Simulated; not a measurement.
Reactions of `NC(=O)CCl`.

Program: an electronic-structure code. Geometries: PBE0-D4/def2-TZVP. ΔE: electronic, gas phase. CCSD(T)/CBS adds triple-zeta CCSD(T) − MP2 to the extrapolated MP2 energy (def2 sets, frozen cores). This one scheme is used for every species, atoms too. Double bonds are as drawn, so ΔE can hold a change between cis and trans. Functionals use def2-TZVPP. B3LYP here is the variant with VWN-RPA as its local correlation; programs differ in this. No spin–orbit coupling; open shells (•) take unrestricted orbitals. Spin–orbit coupling would lower the free atoms: a little for C, Cl, O. One conformer a species, not always the lowest.

| reaction | ωB97M-V (kJ/mol) | MP2/CBS(def2) (kJ/mol) | B3LYP-D4 (kJ/mol) | CCSD/CBS(def2) (kJ/mol) | CCSD(T)/CBS(def2) (kJ/mol) |
| --- | --- | --- | --- | --- | --- |
| `NC(=O)CCl` + `CBC` → `CB(C)CCl` + `NC=O` | -23 | -26 | -24 | -24 | -25 |
| `NC(=O)CCl` + `C=N` → `N=CC(N)=O` + `CCl` | -22 | -23 | -24 | -22 | -22 |
| `NC(=O)CCl` + H₂S → `NC(=O)S` + `CCl` | 13 | 10 | 8 | 14 | 13 |
| `NC(=O)CCl` + `BCl` → `ClBCCl` + `NC=O` | -19 | -20 | -21 | -19 | -19 |
| `NC(=O)CCl` → `N=C(Cl)CO` | 93 | 91 | 95 | 89 | 87 |
| `NC(=O)CCl` + H₂ → `CC(N)=O` + HCl | -83 | -80 | -81 | -90 | -84 |
| `NC(=O)CCl` → `C/N=C(/O)Cl` | 84 | 81 | 82 | 84 | 81 |
| `NC(=O)CCl` → `N/C(Cl)=C\O` | 112 | 110 | 113 | 109 | 107 |
| `NC(=O)CCl` → 2 C• + Cl• + 4 H• + N• + O• | 3562 | 3635 | 3546 | 3459 | 3533 |
| `NC(=O)CCl` + H₂O → `NC(=O)CO` + HCl | 17 | 30 | 18 | 20 | 23 |

Largest T1 diagnostic: 0.016, for `NC=O`.

Wall times of runs on species here (2 to 13 atoms): PBE0-D4/def2-TZVPP single point (19 runs), 0.05 to 4.4 s each; B97M-V/def2-TZVPP single point (17 runs), 0.15 to 15 s each; PBE0-D4/def2-TZVP relaxation (19 runs), 0.15 to 43 s each; PBE0-D4/def2-TZVP vibrational analysis (17 runs), 0.15 s to 3.4 min each. They ran on 2 to 4 threads of various AMD EPYC, Arm Neoverse and Intel Xeon processors (where recorded). Some hosts were shared, and the program was a development build.
